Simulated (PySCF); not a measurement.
From a computed spectrum to the compound

A species of 9 atoms with charge 1 has these harmonic modes (PBE0, small Gaussian bases with core potentials, PySCF 2.14.0):

| cm⁻¹ | km/mol | symmetry |
| --- | --- | --- |
| 115 | 24.9 | b1 |
| 149 | 3.6 | a1 |
| 264 | 16.3 | b1 |
| 310 | 0.1 | b2 |
| 312 | 0.0 | a2 |
| 454 | 0.2 | a1 |
| 562 | 32.4 | b2 |
| 827 | 20.1 | b1 |
| 906 | 13.5 | a1 |
| 993 | 0.4 | a1 |
| 1010 | 4.9 | b1 |
| 1045 | 0.0 | a2 |
| 1177 | 5.8 | b2 |
| 1351 | 157.7 | b2 |
| 1372 | 26.0 | a1 |
| 1406 | 108.8 | b2 |
| 1540 | 184.0 | b2 |
| 1662 | 292.3 | a1 |
| 3103 | 12.5 | a1 |
| 3104 | 4.2 | b2 |
| 3238 | 14.2 | a1 |

Q: Which species is it, and in which structure?

A: [Hg(mal)]+ (singlet):
```xyz
9

Hg    0.0000    0.0000   -0.5763
O     1.6220    0.0000    0.8205
O    -1.6220    0.0000    0.8205
C     1.2700    0.0000    2.0516
C    -1.2700    0.0000    2.0516
C     0.0000    0.0000    2.6359
H     2.1398    0.0000    2.7348
H    -2.1398    0.0000    2.7348
H     0.0000    0.0000    3.7277
```
Ideal gas at 298.15 K and 1 bar: S = 342.0 J/(mol K), Cp = 92.7 J/(mol K), H − H(0 K) = 18.7 kJ/mol (rigid rotor, harmonic modes, spin degeneracy alone). 
 The answer isn't unique; the calculation gave this one.

The PySCF run behind this (9 atoms in its input) took 90 s of wall time on 2 threads of Arm Neoverse V2. The host was shared, so the time is rough.
